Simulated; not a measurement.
Reactions of `OBC=[N][GeH3]`.

Calculated with an electronic-structure code (gas phase, PBE0-D4/def2-TZVP geometries, no zero-point term in ΔE). CBS: MP2 limit from def2 TZ/QZ plus the TZ coupled-cluster correction, frozen cores. This one scheme is used for every species, atoms too. Double bonds are as drawn, so ΔE can hold a change between cis and trans. Functionals use def2-TZVPP. Open shells (•) are unrestricted, without spin–orbit coupling. Spin–orbit coupling would lower the free atoms: a little for B, C, O; clearly for Ge. For Ga, Ge outer-core shells are correlated without core-valence functions, so the limit isn't a true one: a few kJ/mol of doubt a bond, and 10 to 20 or more in all where bonds break to atoms. Scalar relativity is left out up to krypton. One conformer a species, not always the lowest. Close contacts that the SMILES don't draw, and that count in the energies: Ga···O 2.21 Å in `OB[NH][GaH2]`.

```csv
reaction,PBE0-D4 (kcal/mol),r2SCAN-D4 (kcal/mol),ωB97M-V (kcal/mol),CCSD(T)/CBS(def2) (kcal/mol)
`OB/C=[N]/[GeH3]` + CH₃SH → `CSBO` + `C=[N][GeH3]`,-16.9,-17.3,-16.0,-15.8
`OB/C=[N]/[GeH3]` → `[CH3][Ge]1([NH2])[BH][O]1`,-22.4,-23.9,-20.7,-21.6
`OB/C=[N]/[GeH3]` → B• + C• + Ge• + 6 H• + N• + O•,943.6,947.0,946.8,945.0
`OB/C=[N]/[GeH3]` + `BC=C` → `BC(=C)BO` + `C=[N][GeH3]`,-3.4,-3.2,-3.2,-2.9
`OB/C=[N]/[GeH3]` → `N=CBO` + `[GeH2]`,37.7,40.0,34.3,37.0
`OB/C=[N]/[GeH3]` + `[NH2][GaH2]` → `OB[NH][GaH2]` + `C=[N][GeH3]`,-22.1,-22.7,-23.1,-22.0
`OB/C=[N]/[GeH3]` + `CB(F)[SiH3]` → `OBB(F)[SiH3]` + `C/C=[N]\[GeH3]`,18.0,19.2,19.8,19.2
`OB/C=[N]/[GeH3]` + `N[SiH3]` → `[SiH3][NH][GeH3]` + `N=CBO`,-5.4,-4.8,-5.8,-5.8
`OB/C=[N]/[GeH3]` + `NC1=C[SiH2]1` → `[GeH3][NH]C1=C[SiH2]1` + `N=CBO`,-5.3,-5.0,-5.7,-6.4
`OB/C=[N]/[GeH3]` + `O[SiH](O)O` → `O[SiH](O)[O][GeH3]` + `N=CBO`,-11.6,-12.0,-12.7,-12.1
```

Largest T1 diagnostic: 0.015, for `OBB(F)[SiH3]`.

Wall-clock times of runs on species here (3 to 12 atoms): PBE0-D4/def2-TZVPP single point (20 runs), 0.35 to 6 s each on 2 to 4 threads; B97M-V/def2-TZVPP single point (15 runs), 0.9 to 12 s each on 2 to 4 threads; PBE0-D4/def2-TZVP relaxation (20 runs), 2.3 s to 2.1 min each on 2 to 4 threads, plus one NVIDIA H100 GPU for one of the runs; PBE0-D4/def2-TZVP vibrational analysis (15 runs), 3 s to 4 min each on 2 to 4 threads. They ran on various AMD EPYC, Arm Neoverse and Intel Xeon processors (where recorded). Some hosts and some GPUs were shared, so the times are rough. The program was a development build.
